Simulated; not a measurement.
Reactions of `[CH3][SbH2]`.

Isolated molecules relaxed with PBE0-D4/def2-TZVP; ΔE leaves out vibrations. CCSD(T)/CBS is the MP2 limit (def2-TZVPP, def2-QZVPP) plus CCSD(T) − MP2 in def2-TZVPP, frozen cores. This one scheme is used for every species. DFT in def2-TZVPP. No spin–orbit coupling; open shells (•) take unrestricted orbitals. def2 core potentials past Kr. For Ge, Sb, Sn outer-core shells are correlated without core-valence functions, which leaves a few kJ/mol of doubt a bond. Scalar relativity is left out up to krypton. One conformer a species, not always the lowest.

```tsv
reaction	CCSD(T)/CBS(def2) (kJ/mol)
`[CH3][SbH2]` + NH₃ → `[NH2][SbH2]` + CH₄	-4
`[CH3][SbH2]` + `[CH3][Al]([SiH3])[CH2]O` → `[CH3][SbH][CH2]O` + `[CH3][AlH][SiH3]`	12
`[CH3][SbH2]` + `C[SiH](O)O` → `C[SiH](O)[SbH2]` + CH₃OH	?
`[CH3][SbH2]` + `CS[SiH2][SiH3]` → `[CH3][SbH][SiH3]` + `CS[SiH3]`	-32
`[CH3][SbH2]` + `COC(C)=O` → `[CH3][SbH][C](C)=O` + CH₃OH	?
`[CH3][SbH2]` + `C[CH2][Ge][OH]` → `C[CH2][Ge][O]C` + stibine	72
`[CH3][SbH2]` → `[CH2]` (triplet) + stibine	456
`[CH3][SbH2]` + `F[C](F)F`• → `[CH3][SbH]`• + trifluoromethane	-178
`[CH3][SbH2]` + silanol → `[SiH3][O][SbH2]` + CH₄	-37
`[CH3][SbH2]` + `SC[CH2][SnH3]` → `S[CH2][SbH2]` + `C[CH2][SnH3]`	?
```

Q: Fill in the missing values. (Estimate.)

A: The calculation gave: `[CH3][SbH2]` + `C[SiH](O)O` → `C[SiH](O)[SbH2]` + CH₃OH: +163.1 kJ/mol; `[CH3][SbH2]` + `COC(C)=O` → `[CH3][SbH][C](C)=O` + CH₃OH: +52.3 kJ/mol; `[CH3][SbH2]` + `SC[CH2][SnH3]` → `S[CH2][SbH2]` + `C[CH2][SnH3]`: +10.8 kJ/mol.

Largest T1 diagnostic: 0.015, for `[CH3][SbH][C](C)=O`.

Wall times of runs on species here (3 to 14 atoms): PBE0-D4/def2-TZVPP single point (27 runs), 0.25 to 7.5 s each on 2 to 4 threads, plus one NVIDIA H100 GPU for one of the runs; PBE0-D4/def2-TZVP vibrational analysis (21 runs), 1.7 s to 2.7 min each on 2 to 4 threads, plus one NVIDIA H100 GPU for one of the runs. They ran on various AMD EPYC, Arm Neoverse and Intel Xeon processors (where recorded). Some hosts and some GPUs were shared with other jobs. The program was a development build.
